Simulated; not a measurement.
A nudged elastic band was laid between two geometries of AsH3 + GaH4N (10 atoms, charge 0, multiplicity 1).

Method: RKS PBE-D4/def2-SVP.

```yaml
movable_images: 7
climbing_image: yes
spring: 5.0 eV/Å²
optimiser: quadratic models (default)
start_path: through a guess of the saddle point
force_threshold: 0.03 eV/Å
iteration_limit: 60
end_points: relaxed
```

Image 0:

```xyz
10
Properties=species:S:1:pos:R:3
Ga 0.295 -0.991 0.744
N 1.577 0.275 1.076
H 0.581 -1.980 -0.442
H -0.915 -1.018 1.746
H -0.454 1.217 -0.697
As -1.702 1.084 -1.600
H 1.509 0.979 1.814
H 2.411 0.416 0.503
H -1.003 0.017 -2.464
H -2.300 0.002 -0.680
```

Image 8:

```xyz
10
Properties=species:S:1:pos:R:3
Ga -0.240 -0.798 0.245
N 1.241 0.696 0.816
H 0.772 -1.940 -0.199
H -0.993 -0.891 1.643
H 0.787 1.592 1.043
As -1.348 0.553 -1.510
H 1.788 0.406 1.639
H 1.905 0.877 0.050
H -1.170 -0.524 -2.593
H -2.744 0.028 -1.134
```

**Question.** Which bonds break or form, and what moves?

**Answer.** Bonds broken: H5–As6. Bonds formed: Ga1–As6, N2–H5. AsH3 + GaH4N becomes AsGaH7N.

**Question.** What energy profile does the band end with?

**Answer.** It converged. The highest image is number 3 of 0 to 8, 0.46 eV above the first end and 1.53 eV above the last; the last end lies 1.07 eV below the first. A vibrational analysis at the climbing image gives one clearly imaginary mode, 955i cm⁻¹: a first-order saddle point. The orbitals stay closed-shell, which can raise the energy where a bond breaks towards radicals; this wasn't checked here.

```csv
image,path coordinate (Å),energy (eV),H5–As6 (Å),Ga1–As6 (Å),N2–H5 (Å)
0,0.00,0.00,1.55,3.71,2.86
1,0.61,0.01,1.54,3.65,2.71
2,1.21,0.12,1.56,3.34,2.16
3,1.82,0.46,1.79,2.99,1.45
4,2.50,-0.28,2.26,2.67,1.07
5,3.18,-0.86,2.61,2.50,1.03
6,3.86,-1.05,3.07,2.48,1.03
7,4.54,-1.06,3.27,2.48,1.03
8,5.22,-1.07,3.49,2.48,1.03
```

**Question.** What is the geometry of the highest image?

**Answer.** 
```xyz
10
Properties=species:S:1:pos:R:3:forces:R:3
Ga -0.089 -0.976 0.553 -0.01 0.00 -0.01
N 1.128 0.562 0.634 0.01 0.00 0.01
H 0.371 -2.097 -0.444 0.00 0.00 0.00
H -1.006 -1.088 1.827 0.00 0.00 0.00
H 0.130 1.115 -0.261 0.00 0.00 -0.01
As -1.363 1.046 -1.252 0.00 -0.01 0.01
H 1.242 1.045 1.536 0.00 0.00 0.00
H 2.052 0.454 0.195 0.00 0.01 0.00
H -0.663 0.187 -2.323 0.00 0.00 0.00
H -1.801 -0.248 -0.465 0.00 0.00 -0.01
```

**Question.** What are the harmonic wavenumbers there?

**Answer.** 955i, 111, 178, 252, 283, 390, 423, 463, 487, 552, 618, 668, 699, 774, 920, 1217, 1267, 1474, 1924, 1946, 1952, 2129, 3404, 3518 cm⁻¹.

The band took 15 iterations and about 7 core-minutes.

Run time: 3.8 min on 2 threads of Arm Neoverse V1 (shared host), peak memory 0.17 GiB.
